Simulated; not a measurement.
A set of 12 reactions (ligand exchange), with CCSD(T)/CBS values in kJ/mol:

```csv
reaction,ΔE
`[BH2][Zn][NH2]` + `C=CS` → `BSC=C` + `[NH2][ZnH]`,-125.9
`O[SiH](O)N[Si](F)(F)F` + H₂Se → `F[Si](F)(F)[SeH]` + `N[SiH](O)O`,32.5
`[CH3][AlH][S][SiH3]` + `NC[SiH3]` → `[CH3][AlH][NH]C[SiH3]` + `[SiH3]S`,32.0
`O[SiH2]CC[SiH3]` + `CN[SiH2]Cl` → `CN([SiH2]O)[SiH2]Cl` + `CC[SiH3]`,-72.6
`CO[SiH](C)C` + H–F → `CO[SiH](C)F` + CH₄,-160.8
`N[SiH2][GeH2][SH]` + `N=C(F)S` → `N=C(F)S[SiH2]N` + `[SH][GeH3]`,-54.1
`BN=C=C` + `CC(N)F` → `BNC(C)F` + `C=C=N`,-16.4
`C[SiH2]BN` + `N[SiH2]F` → `C[SiH2]N[SiH2]F` + `BN`,-80.0
`CC[N](C)[SnH]([F])[Cl]` + NH₃ → `[NH2][SnH]([F])[Cl]` + `CCNC`,8.5
`C#C[Si](F)(F)Cl` + CH₃SH → `CS[Si](F)(F)Cl` + `C#C`,-22.7
`C[B](Cl)[GeH3]` + `[NH2][GeH2][F]` → `[F][GeH2][NH][GeH3]` + `CBCl`,-15.7
`N[SiH](O)[SnH3]` + NH₃ → `N[SiH](N)O` + `[SnH4]`,-55.1
```

Isolated molecules relaxed with PBE0-D4/def2-TZVP; ΔE leaves out vibrations. CCSD(T)/CBS adds triple-zeta CCSD(T) − MP2 to the extrapolated MP2 energy (def2 sets, frozen cores). This one scheme is used for every species. Functionals use def2-TZVPP. B3LYP here is the variant with VWN-RPA as its local correlation; programs differ in this. Elements past krypton have def2 core potentials. For Ge, Se, Sn outer-core shells are correlated without core-valence functions, which leaves a few kJ/mol of doubt a bond. Scalar relativity is left out up to krypton. One conformer a species, not always the lowest.

Q: Give the mean, mean absolute and largest difference (level minus CCSD(T)/CBS, kJ/mol) for: PBE-D4, r2SCAN-D4, PBE0-D4, B3LYP-D4, ωB97X-V, ωB97M-V, PBE, r2SCAN, PBE0, HF/def2-TZVPP, SCS-MP2/def2-TZVPP, CCSD/def2-TZVPP, MP2/CBS(def2), CCSD/CBS(def2). (Best estimate.)

A: Computed: 
```tsv
level	mean	mean absolute	largest
PBE-D4	4.8	8.5	16.9
r2SCAN-D4	0.1	3.9	10.9
PBE0-D4	2.8	6.0	10.8
B3LYP-D4	-0.3	3.4	9.9
ωB97X-V	-1.7	3.1	-10.1
ωB97M-V	-2.3	3.1	-8.8
PBE	4.0	9.3	19.7
r2SCAN	-0.2	4.4	11.3
PBE0	2.0	6.3	-17.3
HF/def2-TZVPP	-8.0	12.9	-30.7
SCS-MP2/def2-TZVPP	-4.0	5.8	-11.1
CCSD/def2-TZVPP	-1.8	4.3	-10.0
MP2/CBS(def2)	-1.6	3.4	-6.8
CCSD/CBS(def2)	-0.5	1.8	-4.4
```

The largest T1 diagnostic in the set is 0.017, for `BN=C=C` (customary mark 0.02).

CCSD(T)/CBS is a level of theory with its own doubt, and the functionals carry their triple-zeta basis error, so these figures describe this set and don't rank the functionals.

Wall-clock times of runs on species here (2 to 16 atoms): PBE-D4/def2-TZVPP single point (47 runs), 0.2 to 13 s each on 2 to 4 threads, plus one NVIDIA H100 GPU for 4 of the runs; r2SCAN-D4/def2-TZVPP single point (47 runs), 0.5 to 7.5 s each on 2 to 4 threads, plus one NVIDIA H100 GPU for 4 of the runs; wB97M-V/def2-TZVPP single point (47 runs), 0.55 to 19 s each on 2 to 4 threads, plus one NVIDIA H100 GPU for 4 of the runs; PBE0-D4/def2-TZVP vibrational analysis (43 runs), 1.2 s to 6.3 min each on 2 to 4 threads, plus one NVIDIA H100 GPU for 4 of the runs. They ran on various AMD EPYC, Arm Neoverse and Intel Xeon processors (where recorded). Some hosts and some GPUs were shared, and the program was a development build.
